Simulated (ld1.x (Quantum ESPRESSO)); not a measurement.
## Scattering properties, RRKJ potential for hydrogen

* Element: hydrogen (H)
* Generator: ld1.x (Quantum ESPRESSO) 7.5
* Type: norm-conserving RRKJ (Kleinman–Bylander form)
* Functional: PBE
* Relativity: scalar-relativistic
* Frozen core: none
* Valence charge: 1
* Reference configuration: 1s1
* Partial waves: 1s (bound): rc 1.15 bohr
* Local potential: all-electron potential smoothed inside 0.95 bohr (lloc = -1)
* Core correction: none

The phase is arctan(r·u′/u) with u = r·R(r), unwrapped; energies in Ry, scanned from -2 to 5 Ry. A pole is an energy at which the radial function vanishes at the test radius. The pseudo phase is shifted by a multiple of π to meet the all-electron one at the reference energy, and phase errors are pseudo minus all-electron; the curves can meet again beyond the range given. Levels narrower than the energy grid can be missing from the lists of poles.

Problem. For each channel, where are the poles, and over which energies does the pseudopotential scatter like the atom?

Solution.

| channel | radius (bohr) | reference energy (Ry) | poles, all-electron | poles, pseudo | unbroken range about the reference energy with phases within 0.05 rad | phase error 1 Ry above the reference energy (rad) |
| --- | --- | --- | --- | --- | --- | --- |
| s | 1.25 | -0.48 | 2.80 | 2.82 | the whole range | +0.001 |

Phases in the s channel:

```csv
E (Ry),all-electron,pseudo
-2.00,0.794,0.794
-1.76,0.714,0.715
-1.52,0.615,0.615
-1.28,0.488,0.488
-1.04,0.327,0.328
-0.80,0.129,0.129
-0.56,-0.103,-0.103
-0.32,-0.349,-0.349
-0.08,-0.583,-0.583
0.16,-0.785,-0.785
0.40,-0.950,-0.949
0.64,-1.080,-1.079
0.88,-1.183,-1.182
1.12,-1.266,-1.265
1.36,-1.333,-1.332
1.60,-1.389,-1.387
1.84,-1.436,-1.434
2.08,-1.476,-1.474
2.32,-1.512,-1.509
2.56,-1.543,-1.540
2.80,-1.571,-1.568
3.04,-1.597,-1.593
3.28,-1.620,-1.617
3.52,-1.642,-1.639
3.76,-1.663,-1.659
4.00,-1.683,-1.679
4.24,-1.703,-1.698
4.48,-1.722,-1.716
4.72,-1.741,-1.735
4.96,-1.760,-1.753
```

The calculation behind this took 0.23 s (wall time) on one thread (processor not recorded).
